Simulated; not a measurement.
Q: Charge is removed step by step from the 1s down level of the tantalum ion Ta2+, starting from 1s(up 1, down 1) 2s2 2p6 3s2 3p6 3d10 4s2 4p6 4d10 4f14 5s2 5p6 5d3. Level of theory: scalar-relativistic Kohn-Sham, BLYP, spin-polarised, spherical densities, finite nucleus; open shells are filled with parallel spins first (spin-orbit coupling, left out, can overturn this in heavy ions); Fermi nuclear charge, rms radius 5.3507 fm (a radial shooting solver on a logarithmic mesh with Libxc functionals). At the starting occupation the eigenvalue is -67369 eV. Estimate the energy to remove one whole electron from this level, the eigenvalue at the end, and how far E(n) bends from a straight line.

A: Delta-SCF 67774 eV; final eigenvalue -68225 eV; the deviation from the straight line is -111.928 eV at 0.5 electron removed, the largest on the grid computed. Slater's transition state (half an electron removed) gives 67847 eV. Integrating minus the eigenvalue over the occupation (Janak's theorem) gives 67833 eV. In this scalar-relativistic scheme the density is built from large components alone, so the theorem holds only approximately. The mean slope of the eigenvalue, de/dn, is 856 eV per electron.

Timing: 5 timed runs behind this needed 0.22 to 0.23 s of wall time each (median 0.23 s), on one thread (processor not recorded).
